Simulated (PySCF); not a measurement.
Someone meant to run CASSCF(8,7)/STO-3G run with PySCF on C4H10AlN, singlet, geometry from GFN2-xTB (such geometries of metal compounds can be far from the true shape).

Input for PySCF:
```python
from pyscf import gto, scf, mcscf
import numpy

mol = gto.Mole()
mol.atom = '''
    Al   -0.016589    0.052258    0.433732
    C     0.390777    0.488654   -1.488348
    C     0.942890    1.909675   -1.670979
    H    -0.506881    0.377734   -2.112548
    H     1.114044   -0.224496   -1.907933
    H     1.863685    2.040100   -1.103839
    H     0.225716    2.649178   -1.316884
    H     1.158504    2.121900   -2.719537
    C    -0.818303   -1.703148    0.894285
    C    -1.083360   -2.601941   -0.052255
    H    -1.060565   -1.978862    1.922923
    H    -1.519507   -3.574142    0.146531
    H    -0.869051   -2.396576   -1.092828
    N     0.332178    1.219816    1.729513
    H     0.729593    2.145668    1.627254
    H     0.162852    1.062002    2.715546
'''
mol.basis = 'sto-3g'
mol.charge = 0
mol.spin = 0
mol.verbose = 4
mol.build()

mf = scf.RHF(mol)
mf.kernel()
mc = mcscf.CASSCF(mf, 7, 8)
mc.fix_spin_(ss=0.0)
mc.max_cycle_macro = 1
mc.kernel()
occ = numpy.linalg.eigvalsh(mc.fcisolver.make_rdm1(mc.ci, mc.ncas, mc.nelecas))[::-1]
ss = mc.fcisolver.spin_square(mc.ci, mc.ncas, mc.nelecas)[0]
print('natural occupations', occ.round(4), ' <S^2>', round(ss, 4))
```

What the program printed (banner, timings and long lists left out):

```
CAS (4e+4e, 7o), ncore = 23, nvir = 14
max_cycle_macro = 1
max_cycle_micro = 4
conv_tol = 1e-07
conv_tol_grad = None
orbital rotation max_stepsize = 0.02
orbital rotation threshold for CI restart = 0.01
augmented hessian ah_max_cycle = 30
augmented hessian ah_conv_tol = 1e-12
augmented hessian ah_linear dependence = 1e-14
augmented hessian ah_level shift = 1e-08
augmented hessian ah_start_tol = 2.5
augmented hessian ah_start_cycle = 3
augmented hessian ah_grad_trust_region = 3
kf_trust_region = 3
kf_interval = 4
ci_response_space = 4
ci_grad_trust_region = 3
with_dep4 0
natorb = False
canonicalization = True
sorting_mo_energy = False
ao2mo_level = 2
internal_rotation = False
******** <class 'pyscf.fci.addons.SpinPenaltyFCISolver'> ********
max. cycles = 50
conv_tol = 1e-08
davidson only = True
linear dependence = 1e-12
level shift = 0.001
max iter space = 12
nroots = 1
pspace_size = 400
spin = None
CASCI E = -448.270257540951  S^2 = 0.0000000
Set conv_tol_grad to 0.000316228
macro iter   1 ( 21 JK    4 micro), CASSCF E = -448.276962452038  dE = -6.70491109e-03  S^2 = 0.0000000
               |grad[o]|=0.0159  |grad[c]|=0.0604  |ddm|=0.021  |maxRot[o]|=  0.2
1-step CASSCF not converged,   1 macro ( 21 JK   4 micro) steps
CASSCF canonicalization
Density matrix diagonal elements [1.99138761 1.93038189 1.98132022 1.95634024 0.0736219  0.01831213
 0.04863602]
CASSCF energy = -448.276962452038
CASCI E = -448.276962452038  E(CI) = -10.1487539795780  S^2 = 0.0000000
natural occupations [1.9975 1.994  1.9864 1.8824 0.1179 0.0179 0.004 ]  <S^2> 0.0
```

Task: Diagnose this run.

Result: max_cycle_macro is too small. The run doesn't converge: `1-step CASSCF not converged,   1 macro ( 21 JK   4 micro) steps`. Mend: leave the default.
```diff
 mc.fix_spin_(ss=0.0)
-mc.max_cycle_macro = 1
 mc.kernel()
```
The mended run converges to -448.28962 Eh.
